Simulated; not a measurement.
`C=CO[SiH2][SiH3]` and `C=C[O][SbH][F]` differ in one atom or group.

PBE0-D4/def2-TZVP geometries, multiplicity 1. Each molecule was computed in one conformer, which needn't be the lowest.

Elements past krypton have def2 core potentials.

```
                                      property  `C=CO[SiH2][SiH3]`
           HOMO energy (B3LYP/def2-TZVPP) / eV               -6.68
          HOMO–LUMO gap (PBE0/def2-TZVPP) / eV                6.47
         LUMO energy (ωB97M-V/def2-TZVPP) / eV                1.36
zero-point energy (PBE0-D4/def2-TZVP) / kJ/mol               232.9
           LUMO energy (B3LYP/def2-TZVPP) / eV               -0.58
       HOMO–LUMO gap (ωB97M-V/def2-TZVPP) / eV               10.46
```

Question: What does the change do to each property? (An estimate is asked.)

Answer: the program gave:
```json
{"property": "HOMO energy (B3LYP/def2-TZVPP) / eV", "`C=C[O][SbH][F]`": "-6.63", "shift": "0.05"}
{"property": "HOMO–LUMO gap (PBE0/def2-TZVPP) / eV", "`C=C[O][SbH][F]`": "5.35", "shift": "-1.12"}
{"property": "LUMO energy (ωB97M-V/def2-TZVPP) / eV", "`C=C[O][SbH][F]`": "0.27", "shift": "-1.09"}
{"property": "zero-point energy (PBE0-D4/def2-TZVP) / kJ/mol", "`C=C[O][SbH][F]`": "145.1", "shift": "-87.8"}
{"property": "LUMO energy (B3LYP/def2-TZVPP) / eV", "`C=C[O][SbH][F]`": "-1.75", "shift": "-1.17"}
{"property": "HOMO–LUMO gap (ωB97M-V/def2-TZVPP) / eV", "`C=C[O][SbH][F]`": "9.35", "shift": "-1.11"}
```

The zero-point energy changes by -87.8 kJ/mol with -12 modes.

B3LYP here is the variant with VWN-RPA as its local correlation; programs differ in this.

Spin–orbit coupling is left out; it splits and shifts lone-pair levels of the heavy atoms by tenths of an eV.

Positive LUMOs are unbound, so they and the gaps depend on the basis.

Wall-clock times of runs on species here (9 to 13 atoms): PBE0-D4/def2-TZVPP single point (2 runs), 2.3 to 3.9 s each; B97M-V/def2-TZVPP single point (2 runs), 7.5 to 13 s each; wB97M-V/def2-TZVPP single point (2 runs), 9.5 to 15 s each; PBE0-D4/def2-TZVP relaxation (2 runs), 73 to 98 s each; PBE0-D4/def2-TZVP vibrational analysis (2 runs), 1.8 to 3.8 min each. They ran on 4 threads of Arm Neoverse V1 (where recorded). Some hosts were shared with other jobs. The program was a development build.
